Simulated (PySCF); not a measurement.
Input for PySCF:
```python
from pyscf import gto, scf, dft

mol = gto.M(
    atom='''
Br    0.000000    0.000000    0.000000
''',
    basis='aug-pcseg-1',
    charge=1,
    spin=2,
    verbose=5,
)

mf = dft.UKS(mol)
mf.xc = 'tpss'
mf = mf.density_fit(auxbasis='def2-universal-jkfit')
mf.kernel()
mf.analyze()
```

### Question
What total energy does PySCF with DF-TPSS/aug-pcseg-1 give?

### Answer
-2573.2817 Eh

### Question
Estimate the number of basis functions that DF-TPSS/aug-pcseg-1 returns for this input.

### Answer
36

### Question
What <S^2> does DF-TPSS/aug-pcseg-1 give?

### Answer
2.002

### Question
Give the HOMO energy at the level DF-TPSS/aug-pcseg-1.

### Answer
-16.70 eV

These values belong to the state on which the SCF converged, which isn't shown to be the lowest.
